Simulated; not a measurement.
P, configuration [Ne] 3s2 3p2 3d1 (not the ground configuration).

Calculated with a radial shooting solver on a logarithmic mesh with Libxc functionals: Dirac Kohn-Sham, HCTH/407, spin-unpolarised, spherical densities, finite nucleus; open shells fill j = l - 1/2 first; Fermi nuclear charge, rms radius 3.1889 fm.

Energy parts (eV):
total: -9301.158
kinetic: 9330.574
electron-nucleus: -22108.862
Hartree: 4103.661
exchange-correlation: -626.531

Orbitals (lengths in bohr, moments of r in powers of bohr):
orbital,occ.,eigenvalue (eV),<r>
1s1/2,2,-2089.023,0.1037
2s1/2,2,-181.3671,0.5179
2p1/2,2,-132.6181,0.4813
2p3/2,4,-131.6963,0.4835
3s1/2,2,-18.8388,1.831
3p1/2,2,-9.9112,2.173
3d3/2,1,-0.6943,7.631

The highest occupied level is 3d3/2 at -0.694 eV. Summed over all electrons, <r^2> = 98.39 bohr^2, which gives a Langevin (diamagnetic) susceptibility term of -77.9 x 10^-6 cm^3/mol.

Empty levels of this run are not shown, since the potential may be unsettled where no density lies.

Cost: the run behind this took 0.14 s (wall time) on one thread (processor not recorded).
